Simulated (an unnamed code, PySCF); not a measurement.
Pair of molecules: NH3 (SMILES N) (first 4 atoms) with CHF3 (SMILES FC(F)F); geometry from B3LYP-D3(BJ)/def2-TZVP.
(charge 0, multiplicity 1):
```xyz
9

N     -0.073    -0.100     0.029
H      0.720    -0.606    -0.349
H     -0.911    -0.581    -0.278
H     -0.078     0.817    -0.403
F      1.285     0.479     3.791
C      0.062     0.102     3.375
F     -0.827     0.999     3.839
F     -0.217    -1.088     3.938
H      0.022     0.038     2.285
```

Counterpoise-corrected where a basis set is named; no monomer relaxation. Rows marked so take none.

Correlated levels freeze the cores. CBS: X⁻³ extrapolation of the correlation energy, Hartree–Fock from the larger set. Rows in STO-3G carry no dispersion term and start afresh at each structure.

Programs: unnamed code (Gaussian basis) for Hartree–Fock, density functionals and correlated methods; PySCF for STO-3G rows, the dispersion terms. Each number belongs to the level named beside it.

Give the interaction energy at the level CAM-B3LYP-D4/def2-TZVPPD.

-212 meV

What is the computed interaction energy (MP2/CBS(aug-cc-pVDZ, aug-cc-pVTZ) + ΔCCSD(T)/aug-cc-pVDZ)?

-191 meV

Estimate the interaction energy that HF/STO-3G (no counterpoise) returns for this input.

-143 meV

The unnamed code is an electronic-structure program.
